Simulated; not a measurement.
Results of a calculation; reference values are marked as such.
Charge is removed step by step from the 6p down level of neutral plutonium, starting from [Hg] 5f6 6p(up 3, down 3) 7s2. Level of theory: scalar-relativistic Kohn-Sham, r2SCAN, spin-polarised, spherical densities, finite nucleus; open shells are filled with parallel spins first (spin-orbit coupling, left out, can overturn this in heavy ions); meta-GGA in the generalised Kohn-Sham scheme; Fermi nuclear charge, rms radius 5.8948 fm (a radial shooting solver on a logarithmic mesh with Libxc functionals).

removed (e)  E - E(0) (eV)  eigenvalue (eV)  E minus straight line (eV)
0                    0.000          -21.408                       0.000
0.25                 5.593          -23.433                      -0.795
0.5                 11.705          -25.547                      -1.071
0.75                18.353          -27.726                      -0.811
1                   25.553          -29.954                       0.000

Removing the whole electron costs 25.553 eV by Delta-SCF, against 21.408 eV from minus the eigenvalue at the starting occupation. Slater's transition state (half an electron removed) gives 25.547 eV. Integrating minus the eigenvalue over the occupation (Janak's theorem) gives 25.591 eV. In this scalar-relativistic scheme the density is built from large components alone, so the theorem holds only approximately. The mean slope of the eigenvalue, de/dn, is 8.55 eV per electron.

Timing: 5 timed runs behind this took 0.36 to 0.44 s of wall time each (median 0.38 s), on one thread (processor not recorded).
